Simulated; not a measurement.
Saddle point of CH$_{7}$Cl$_{2}$NSi, singlet (SiH₂Cl₂ ([Cl][SiH2][Cl]) + CH₅N ([CH3][NH2]) → CH₆ClNSi ([CH3][NH][SiH2][Cl]) + HCl; bonds formed: Cl2–H6; dative contacts that become bonds: Si1–N7; bonds broken: Si1–Cl2, H6–N7), PBE0-D4/def2-TZVP structure:

```xyz
12
angstrom
Si 0.0594 -0.4910 -1.3272
Cl 1.5098 -2.1286 0.9068
H -0.8913 -1.5702 -1.0351
H 1.3263 -0.8279 -1.9884
Cl -0.9119 0.9068 -2.4887
H 1.0053 -0.6048 0.7092
N 0.4394 0.3468 0.2203
C -0.6966 0.7496 1.0621
H 1.0983 1.1095 0.0931
H -1.2591 -0.1467 1.3267
H -1.3521 1.4501 0.5415
H -0.3272 1.2063 1.9799
```

Energies are electronic, without zero-point energy. Barriers and step energies count from the start structure reached by relaxing down the imaginary mode; all methods use the PBE0-D4 structures, on which another method's saddle can fall below an end. Computed with an electronic-structure code (basis: def2-TZVPP, with def2-QZVPP for the basis limit); correlated methods freeze the cores. B3LYP uses VWN-RPA correlation. Extrapolation: Hartree–Fock as exp(−7.88 √X), correlation as X^−2.97.

```tsv
method	barrier (eV)	step energy (eV)
SPW92	0.380	0.383
PBE-D4	0.382	0.252
BLYP-D4	0.320	0.128
r2SCAN-D4	0.397	0.265
B97M-V	0.501	0.267
PBE0-D4	0.452	0.303
B3LYP-D4	0.378	0.176
r2SCAN0-D4	?	0.310
BHLYP-D4	?	0.238
CAM-B3LYP-D4	0.404	0.191
wB97X-V	0.490	0.285
wB97M-V	0.521	0.326
B2PLYP	0.405	0.169
PBE-QIDH	0.496	0.313
RPA on PBE	0.473	0.161
HF	?	0.130
MP2	0.465	0.245
CCSD	0.494	0.205
CCSD(T)	0.481	0.215
```

(1) Fill in the withheld barriers. (An estimate is asked for; the value comes from the calculation.)

The T1 diagnostic stays at or below 0.010.

Answers

(1) The calculation gives: r2SCAN0-D4 0.456; BHLYP-D4 0.458; HF 0.489 eV. Each is the energy of the saddle less that of the start structure, by the same method.

For comparison, the barrier by CCSD(T) at an estimated basis limit (MP2 extrapolated from triple and quadruple zeta, plus CCSD(T) − MP2 in triple zeta) is 0.485 eV.

The step is the kind of exchange with an N–H group that builds nitride films in atomic layer and chemical vapour deposition.

Labels in which every atom is bracketed show which atoms are joined, not bond orders.

For scale, one of the runs: CCSD(T)/def2-TZVPP, 286 basis functions, launched by `dft run in.yaml --threads 8 --pin off --events-out ev --progress --plain --max-ram 19148MiB`. Hardware: 8 CPU threads of an Arm Neoverse V2, shared host. Wall time 2.6 min; peak host memory 8.2 GiB.
